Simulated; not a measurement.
Consider the formal hydrolysis of a Mo–Cl bond: `C[N]=[Mo]([F])([Cl])([Cl])[Cl]` + H₂O → `C[N]=[Mo]([OH])([F])([Cl])[Cl]` + HCl.

Program: an electronic-structure code. Geometries: PBE0-D4/def2-TZVP. ΔE: electronic, gas phase. CCSD(T)/CBS adds triple-zeta CCSD(T) − MP2 to the extrapolated MP2 energy (def2 sets, frozen cores). This one scheme is used for every species. Functionals use def2-TZVPP. Elements past krypton have def2 core potentials. For Mo outer-core shells are correlated without core-valence functions, which leaves a few kJ/mol of doubt a bond. Each species was taken in one conformer, which may not be the lowest.

`C[N]=[Mo]([F])([Cl])([Cl])[Cl]`:

```xyz
10

C     0.468    0.434    1.644
N     0.075    0.033    0.351
Mo   -0.369   -0.382   -1.203
F    -1.068   -2.100   -1.057
Cl    1.518   -1.407   -2.012
Cl   -2.555    0.310   -1.305
Cl    0.226    1.504   -2.356
H     0.907    1.434    1.599
H    -0.407    0.447    2.302
H     1.204   -0.274    2.036
```

H₂O:

```xyz
3

O    -0.335    0.184    0.074
H    -0.210   -0.750   -0.107
H     0.545    0.566    0.032
```

`C[N]=[Mo]([OH])([F])([Cl])[Cl]`:

Z-matrix (Å, degrees):
```
Mo
Cl 1 2.300
N 1 1.714 2 85.6
F 1 1.842 2 127.8 3 -92.9
O 1 1.842 2 115.0 3 98.8
Cl 1 2.358 2 84.1 3 -172.8
C 3 1.405 1 161.9 2 -18.4
H 5 0.963 1 118.1 2 -92.1
H 7 1.095 3 110.6 1 137.6
H 7 1.095 3 110.4 1 -101.6
H 7 1.098 3 108.5 1 18.1
```

HCl:

Z-matrix (Å, degrees):
```
Cl
H 1 1.279
```

| level | ΔE (kcal/mol) | difference from CCSD(T)/CBS |
| --- | --- | --- |
| PBE-D4 | 10.9 | 0.8 |
| B97M-V | 10.1 | 0.0 |
| CAM-B3LYP-D4 | 9.9 | -0.2 |
| PBE | 10.4 | 0.3 |
| PBE0 | 11.5 | 1.4 |
| r2SCANh | 11.0 | 0.9 |
| MP2/def2-TZVPP | 10.2 | 0.1 |
| CCSD/def2-TZVPP | 9.2 | -0.9 |
| SCS-MP2/def2-QZVPP | 10.0 | -0.1 |
| HF/CBS(def2) | 14.4 | 4.3 |
| CCSD(T)/CBS | 10.1 | 0 |

Largest T1 diagnostic among the species: 0.021, so the coupled-cluster value is less sure than usual.

From PBE to PBE0 (25 % exact exchange), in def2-TZVPP and without D4, ΔE moves by +1.0 kcal/mol. The D4 term adds +0.8 kcal/mol with B3LYP and +0.4 kcal/mol with PBE0; it sums over pairs of atoms, weighted by their polarisabilities, and B3LYP, whose exchange is more repulsive, gets the larger term.

B3LYP here is the variant with VWN-RPA as its local correlation; programs differ in this.

CCSD(T)/CBS has its own doubt, a few kJ/mol and more with outer-core shells, so smaller differences from it don't rank the levels.

Wall times of runs on species here (2 to 11 atoms): PBE-D4/def2-TZVPP single point (4 runs), 0.25 to 16 s each on 2 threads, plus one NVIDIA H100 GPU for 2 of the runs; B97M-V/def2-TZVPP single point (4 runs), 0.55 to 15 s each on 2 threads, plus one NVIDIA H100 GPU for 2 of the runs; CCSD(T)/def2-TZVPP single point (4 runs), 0.25 to 22 s each on 2 threads, plus one NVIDIA H100 GPU for 2 of the runs; PBE0-D4/def2-TZVP vibrational analysis (4 runs), 0.8 s to 2.1 min each on 2 threads, plus one NVIDIA H100 GPU for 2 of the runs. The processor was AMD EPYC 7R13 (where recorded). Some hosts and some GPUs were shared, so the times are rough. The program was a development build.
